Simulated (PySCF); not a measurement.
Isomers of C3H8O2Si. Theory: PySCF 2.14.0, PBE0-D3(BJ)/def2-SVP geometry optimisation, gas phase. Energies are electronic, without zero-point or thermal terms, for one conformer each. No frequencies were run at this level. Point groups hold within 0.08 Å.

Task: Order them by energy at this level, lowest first, and give relative energies in kcal/mol.
A. `[CH2:1]1[CH2:2][O:3][SiH2:4][O:5][CH2:6]1` with C6–C1–C2–O3 59°, C1–C2–O3–Si4 -49°, C2–O3–Si4–O5 35°, O3–Si4–O5–C6 -35°
B. `[CH3:1][O:2][CH2:3][SiH2:4][CH:5]=[O:6]` with C1–O2–C3–Si4 180°, O2–C3–Si4–C5 180°, C3–Si4–C5–O6 -2°
C. `[CH2:1]=[C:2]([O:3][CH3:4])[O:5][SiH3:6]` with C1–C2–O3–C4 1°, C1–C2–O5–Si6 -179°
D. `[CH2:1]=[CH:2][CH2:3][SiH:4]([OH:5])[OH:6]` with C1–C2–C3–Si4 94°, C2–C3–Si4–O5 -50°, C3–Si4–O5–H 37°, C3–Si4–O6–H -175°

Result: D (0.0), A (5.9), C (50.0), B (80.1).

As drawn, the lowest has an O–H bond, an Si–O bond and a C=C bond outside aromatic rings, which the highest lacks; the highest has a C=O bond, which the lowest lacks.

```tsv
SMILES	E (Eh)	E rel (kcal/mol)	dipole (D)	point group	A, B, C (MHz)
C=CC[SiH](O)O	-558.43687	0.0	0.57	C1	4407, 1976, 1710
C1CO[SiH2]OC1	-558.42739	5.9	1.90	Cs	4217, 3380, 2056
C=C(OC)O[SiH3]	-558.35724	50.0	2.06	Cs	5172, 1974, 1467
COC[SiH2]C=O	-558.30917	80.1	0.86	–	6689, 1290, 1111
```

Task: As an exercise, what shares would exp(−E/RT) give at 2000 K from these electronic energies alone (no entropy, no degeneracies)?

Result: RT = 3.974 kcal/mol: C=CC[SiH](O)O 81.7 %, C1CO[SiH2]OC1 18.3 %, C=C(OC)O[SiH3] under 0.1 %, COC[SiH2]C=O under 0.1 %.

Timing: 4 timed runs behind this (PBE0-D3(BJ)/def2-SVP geometry optimisation; inputs of 14 atoms) took 33 s to 2.4 min of wall time each, on one thread of AMD EPYC 9R45 (where recorded). Some hosts were shared with other jobs.
